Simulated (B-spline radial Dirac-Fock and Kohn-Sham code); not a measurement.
# Electron momentum distribution of Bh²⁺: Compton profiles

System: the Bh²⁺ ion, 1s2 2s2 2p6 3s2 3p6 3d10 4s2 4p6 4d10 4f14 5s2 5p6 5d10 5f14 6s2 6p6 6d4 7s1 (predicted ground configuration).

Level of theory: the impulse approximation on Dirac-Fock densities; an atomic code on a B-spline grid. pz is in atomic units of momentum; subshell profiles are per electron, for a selection of subshells; open shells are spread over both j values by their weights.

| pz | J total | J 4s1/2 | J 4d3/2 | J 6p3/2 | J 7s1/2 |
| --- | --- | --- | --- | --- | --- |
| 0 | 10.81 | 0.0887 | 0.0463 | 0.324 | 1.05 |
| 0.1 | 10.75 | 0.0887 | 0.0463 | 0.324 | 0.996 |
| 0.13 | 10.71 | 0.0887 | 0.0463 | 0.324 | 0.962 |
| 0.18 | 10.63 | 0.0886 | 0.0463 | 0.323 | 0.890 |
| 0.24 | 10.50 | 0.0885 | 0.0463 | 0.323 | 0.785 |
| 0.32 | 10.31 | 0.0883 | 0.0463 | 0.322 | 0.629 |
| 0.43 | 10.03 | 0.0880 | 0.0463 | 0.318 | 0.422 |
| 0.57 | 9.676 | 0.0875 | 0.0463 | 0.309 | 0.224 |
| 0.76 | 9.217 | 0.0865 | 0.0463 | 0.285 | 0.0958 |
| 1 | 8.582 | 0.0849 | 0.0463 | 0.238 | 0.0666 |
| 1.4 | 7.396 | 0.0815 | 0.0463 | 0.144 | 0.0565 |
| 1.8 | 6.395 | 0.0771 | 0.0463 | 0.0697 | 0.0276 |
| 2.4 | 5.460 | 0.0691 | 0.0462 | 0.0232 | 0.00726 |
| 3.3 | 4.509 | 0.0556 | 0.0460 | 0.0167 | 0.00537 |
| 4.4 | 3.391 | 0.0392 | 0.0449 | 0.0114 | 0.00271 |
| 5.8 | 2.383 | 0.0231 | 0.0416 | 0.00342 | 0.000770 |
| 7.8 | 1.709 | 0.0119 | 0.0327 | 0.00186 | 0.000623 |
| 10 | 1.291 | 0.00981 | 0.0205 | 0.00133 | 0.000266 |
| 14 | 0.7728 | 0.00823 | 0.00600 | 0.000266 | 8.88e-05 |
| 19 | 0.4419 | 0.00303 | 0.00213 | 0.000203 | 5.15e-05 |
| 25 | 0.2508 | 0.00103 | 0.00198 | 8.25e-05 | 1.14e-05 |

J(0) = 10.81. The 6p3/2 subshell gives the largest part, 12 %.

Mean momentum ⟨p⟩ by subshell (a.u.): 1s1/2 155, 2s1/2 54.8, 2p1/2 70.1, 2p3/2 49.5, 3s1/2 26.1, 3p1/2 30.9, 3p3/2 24.8, 3d3/2 29.8, 3d5/2 28.3, 4s1/2 14.0, 4p1/2 15.8, 4p3/2 13.4, 4d3/2 15.2, 4d5/2 14.5, 4f5/2 16.2, 4f7/2 15.9, 5s1/2 7.44, 5p1/2 8.06, 5p3/2 6.87, 5d3/2 7.17, 5d5/2 6.86, 5f5/2 6.28, 5f7/2 6.11, 6s1/2 3.31, 6p1/2 3.41, 6p3/2 2.69, 6d3/2 2.20, 6d5/2 2.05, 7s1/2 1.12.

Values without a named source are computed, but for edge energies of neutral atoms, which are taken from tables.
